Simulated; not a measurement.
Results of a calculation; reference values are marked as such.
All-electron atom: Sb11+ in [Kr] 4d4 (the NIST ground configuration). Level of theory: Dirac Kohn-Sham, PBEsol, spin-unpolarised, spherical densities, finite nucleus; open shells are shared between the two j in proportion to 2j + 1; Fermi nuclear charge, rms radius 4.6802 fm (a radial shooting solver on a logarithmic mesh with Libxc functionals).

Unscreened Slater integrals over Kohn-Sham orbitals (cm^-1). Large and small components are both included.

\begin{tabular}{lr}
integral & value \\ \hline
F0(4d5/2,4d5/2) & 226050 \\
F2(4d5/2,4d5/2) & 116520 \\
F4(4d5/2,4d5/2) & 78507 \\
F0(4d5/2,4d3/2) & 226940 \\
F2(4d5/2,4d3/2) & 116920 \\
G2(4d5/2,4d3/2) & 116800 \\
G4(4d5/2,4d3/2) & 78698 \\
F0(4d5/2,4p3/2) & 234830 \\
F2(4d5/2,4p3/2) & 121650 \\
G1(4d5/2,4p3/2) & 154470 \\
G3(4d5/2,4p3/2) & 97141 \\
F0(4d5/2,4p1/2) & 237750 \\
G3(4d5/2,4p1/2) & 97453 \\
F0(4d3/2,4d3/2) & 227850 \\
F2(4d3/2,4d3/2) & 117360 \\
F0(4d3/2,4p3/2) & 235840 \\
F2(4d3/2,4p3/2) & 122240 \\
G1(4d3/2,4p3/2) & 155120 \\
G3(4d3/2,4p3/2) & 97607 \\
F0(4d3/2,4p1/2) & 238820 \\
G1(4d3/2,4p1/2) & 156530 \\
F0(4p3/2,4p3/2) & 245040 \\
F2(4p3/2,4p3/2) & 129440 \\
F0(4p3/2,4p1/2) & 248400 \\
G2(4p3/2,4p1/2) & 130640 \\
F0(4p1/2,4p1/2) & 251970 \\
\end{tabular}

Run time: the calculation behind this took 0.09 s on one thread (processor not recorded).
